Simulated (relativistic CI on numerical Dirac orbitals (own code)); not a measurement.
## One change at a time: Rg¹⁰³⁺

Base calculation: Dirac-Coulomb-Breit CI, KLI orbitals optimised for each configuration, model QED (radiative potential, 1s self-energy scaled to tabulated hydrogen-like ionisation energies up to Z = 110 and extrapolated), unscaled Slater integrals.

Configurations in the expansion (outside the closed core 1s2): 2s2 2p4, 2s 2p5, 2p6, 2s2 2p3 3s, 2s2 2p3 3p, 2s2 2p3 3d, 2p5 3s, 2s 2p4 3s, 2p5 3p, 2p5 3d, 2s2 2p3 4s, 2s 2p4 3p, 2s2 2p3 4p, 2s2 2p2 3s2, 2s2 2p3 4d, 2s2 2p3 4f. Levels of other configurations are missing.

Variants: (1) Breit term removed; (2) one mean potential for all configurations. Shifts of the energy above 2s2 2p4 3P_2, in eV, for the lowest level and the first level of each name with at least 55 % of one term (blank where a level changes its place among those of its configuration and J or its character, or is not in the variant):

```csv
Level,Base,Δ(1),Δ(2)
2s2 2p4 3P_2,0.0,0.0,0.0
2s2 2p4 1S_0,116.8,-32.3,0.0
2s2 2p4 3P_1,10562.4,+100.6,+0.2
2s2 2p4 1D_2,10572.2,+128.9,+0.2
2s 2p5 3P°_2,11307.9,+31.6,+0.4
2s 2p5 1P°_1,11470.4,+14.6,+0.4
2s2 2p4 3P_0,21264.6,+192.5,+0.4
2s2 2p3 3p 3P_0,21876.4,+26.8,-6.8
2s 2p5 3P°_0,21927.8,+118.3,+0.4
2s 2p5 3P°_1,21968.7,+146.5,+0.4
2s2 2p3 3d 3P°_0,22002.2,+24.9,-9.0
2p6 1S_0,22859.9,+35.3,+1.0
2s2 2p3 3s 3D°_3,29055.4,+193.1,-3.6
2s2 2p3 3s 3S°_1,29065.0,+155.5,-3.6
```

At this charge energies of transitions that change n are usually good to better than 1 %, and those within a shell (Δn = 0) to a few per cent.

Ionisation energy from the two ground configurations alone: base 39271 eV; Breit term removed 39334.3 eV.

LS names give the leading component of a level, which can be under half, so a name can repeat, a term be missing and a line seem to break the LS rules.

Timing: 3 timed runs behind this took 0.22 to 0.6 s of wall time each, on one thread (processor not recorded).
